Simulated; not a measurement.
Reaction (redistribution): `[BH2][Zn][OH]` + `O=C[SiH2]O[SiH3]` → `[OH][Zn][O][SiH3]` + `B[SiH2]C=O`

Isolated molecules relaxed with PBE0-D4/def2-TZVP; ΔE leaves out vibrations. CBS: MP2 limit from def2 TZ/QZ plus the TZ coupled-cluster correction, frozen cores. DFT in def2-TZVPP. B3LYP here is the variant with VWN-RPA as its local correlation; programs differ in this. Scalar relativity is left out up to krypton. One conformer a species, not always the lowest.

| level | ΔE (kJ/mol) | difference from CCSD(T)/CBS |
| --- | --- | --- |
| r2SCAN-D4 | 67.0 | 0.9 |
| PBE0-D4 | 65.1 | -1.0 |
| B3LYP-D4 | 74.6 | 8.5 |
| ωB97M-V | 79.0 | 12.9 |
| PBE | 57.6 | -8.5 |
| r2SCAN | 66.1 | 0.0 |
| PBE0 | 62.1 | -4.0 |
| B3LYP | 69.2 | 3.1 |
| HF/def2-TZVPP | 68.0 | 1.9 |
| MP2/def2-TZVPP | 69.4 | 3.3 |
| CCSD/def2-TZVPP | 65.7 | -0.4 |
| HF/def2-QZVPP | 65.4 | -0.7 |
| MP2/def2-QZVPP | 69.1 | 3.0 |
| SCS-MP2/def2-QZVPP | 67.4 | 1.3 |
| HF/CBS(def2) | 65.0 | -1.1 |
| MP2/CBS(def2) | 70.4 | 4.3 |
| CCSD(T)/CBS | 66.1 | 0 |

Largest T1 diagnostic among the species: 0.017.

From PBE to PBE0 (25 % exact exchange), in def2-TZVPP and without D4, ΔE moves by +4.5 kJ/mol. The D4 term adds +5.5 kJ/mol with B3LYP and +3.0 kJ/mol with PBE0; it sums over pairs of atoms, weighted by their polarisabilities, and B3LYP, whose exchange is more repulsive, gets the larger term.

CCSD(T)/CBS has its own doubt, a few kJ/mol, so smaller differences from it don't rank the levels.

Wall-clock times of runs on species here (6 to 11 atoms): PBE0-D4/def2-TZVPP single point (4 runs), 2 to 3.3 s each; B97M-V/def2-TZVPP single point (3 runs), 5.5 to 12 s each; MP2/def2-QZVPP single point (2 runs), 21 to 29 s each; CCSD(T)/def2-TZVPP single point (2 runs), 74 s to 3.1 min each. They ran on 2 to 4 threads of Arm Neoverse V1 or Arm Neoverse V2. The hosts were shared, and the program was a development build.
